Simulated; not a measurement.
The numbers below are computed, except where a source is named.
All-electron atom: Mc in [Rn] 5f14 6d10 7s2 7p2 7d1 (a chosen configuration; the ground configuration is not known).

Level of theory: Dirac Kohn-Sham, PBE, spin-unpolarised, spherical densities, finite nucleus; open shells fill j = l - 1/2 first; Fermi nuclear charge, rms radius 6.1 fm (estimated from 0.836 A^(1/3) + 0.57 fm) (a radial shooting solver on a logarithmic mesh with Libxc functionals).

Energy parts (eV):
| part | energy |
|---|---|
| total | -1387232.36 |
| kinetic | 2045203.17 |
| electron-nucleus | -3901152.78 |
| Hartree | 488937.35 |
| exchange-correlation | -20220.10 |

Orbitals (lengths in bohr, moments of r in powers of bohr):
| orbital | occ. | eigenvalue (eV) | <1/r> |
|---|---|---|---|
| 1s1/2 | 2 | -205894.7 | 199.5 |
| 2s1/2 | 2 | -42401.01 | 54.06 |
| 2p1/2 | 2 | -41458.90 | 55.28 |
| 2p3/2 | 4 | -28810.50 | 29.69 |
| 3s1/2 | 2 | -11437.33 | 18.75 |
| 3p1/2 | 2 | -10946.21 | 18.94 |
| 3p3/2 | 4 | -7873.779 | 12.14 |
| 3d3/2 | 4 | -7075.837 | 12.04 |
| 3d5/2 | 6 | -6569.997 | 11.10 |
| 4s1/2 | 2 | -3315.685 | 7.931 |
| 4p1/2 | 2 | -3068.139 | 7.899 |
| 4p3/2 | 4 | -2185.018 | 5.597 |
| 4d3/2 | 4 | -1794.464 | 5.429 |
| 4d5/2 | 6 | -1656.303 | 5.090 |
| 4f5/2 | 6 | -1144.885 | 4.881 |
| 4f7/2 | 8 | -1103.878 | 4.755 |
| 5s1/2 | 2 | -887.5248 | 3.665 |
| 5p1/2 | 2 | -774.2382 | 3.576 |
| 5p3/2 | 4 | -516.5879 | 2.686 |
| 5d3/2 | 4 | -350.1605 | 2.487 |
| 5d5/2 | 6 | -314.4109 | 2.347 |
| 5f5/2 | 6 | -116.3594 | 1.997 |
| 5f7/2 | 8 | -108.4243 | 1.945 |
| 6s1/2 | 2 | -176.1400 | 1.653 |
| 6p1/2 | 2 | -133.4950 | 1.547 |
| 6p3/2 | 4 | -76.1028 | 1.164 |
| 6d3/2 | 4 | -26.3200 | 0.9165 |
| 6d5/2 | 6 | -21.4224 | 0.8493 |
| 7s1/2 | 2 | -20.3372 | 0.6307 |
| 7p1/2 | 2 | -10.7284 | 0.5215 |
| 7p3/2 | 0 | -5.2077 | 0.3638 |
| 7d3/2 | 1 | -0.7066 | 0.1274 |
| 7d5/2 | 0 | -0.6749 | 0.1216 |

The highest occupied level is 7d3/2 at -0.707 eV. The configuration is held as typed, so some empty levels lie below it. Summed over all electrons, <r^2> = 177.6 bohr^2, which gives a Langevin (diamagnetic) susceptibility term of -141 x 10^-6 cm^3/mol.

The calculation behind this needed 0.31 s of wall time on one thread (processor not recorded).
